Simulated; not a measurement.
`C#CBN` + H–F → `NBF` + `C#C`  (ligand exchange at a B–C bond)

Calculated with an electronic-structure code (gas phase, PBE0-D4/def2-TZVP geometries, no zero-point term in ΔE). CCSD(T)/CBS is the MP2 limit (def2-TZVPP, def2-QZVPP) plus CCSD(T) − MP2 in def2-TZVPP, frozen cores. This one scheme is used for every species. Functionals use def2-TZVPP. B3LYP here is the variant with VWN-RPA as its local correlation; programs differ in this. Each species was taken in one conformer, which may not be the lowest.

```
   level  ΔE (eV)
 BLYP-D4    -0.86
B3LYP-D4    -0.89
```

Q: What does CCSD(T)/CBS give? (Estimate.)

A: Computed: -0.84 eV. The listed levels differ from it by -0.02, -0.05 eV.

Q: What do rigid-rotor, harmonic-oscillator terms from PBE0-D4/def2-TZVP frequencies (298.15 K, 1 bar) make of the CCSD(T)/CBS value? (Best estimate.)

A: the program gave: ΔZPE = +0.02 eV, ΔH = -0.84 eV, ΔS = -1 J/(mol·K), ΔG = -0.84 eV.

Largest T1 diagnostic among the species: 0.014.

From BLYP to BHLYP (50 % exact exchange), in def2-TZVPP and without D4, ΔE moves by −0.07 eV. In def2-TZVPP, CCSD(T) changes the Hartree–Fock value by +0.21 eV (the triples alone add +0.03 eV) and MP2 changes it by +0.26 eV. The D4 term adds +0.05 eV with B3LYP and +0.03 eV with PBE0; it sums over pairs of atoms, weighted by their polarisabilities, and B3LYP, whose exchange is more repulsive, gets the larger term.

CCSD(T)/CBS has its own doubt, a few kJ/mol and more with outer-core shells, so smaller differences from it don't rank the levels.

Wall-clock times of runs on species here (2 to 8 atoms): BLYP-D4/def2-TZVPP single point (4 runs), 0.15 to 1.7 s each; B3LYP-D4/def2-TZVPP single point (4 runs), 0.25 to 2.7 s each; PBE0-D4/def2-TZVP vibrational analysis (4 runs), 1.2 to 76 s each; MP2/def2-QZVPP single point, 13 s. They ran on 2 threads of Arm Neoverse V1 (where recorded). Some hosts were shared with other jobs. The program was a development build.
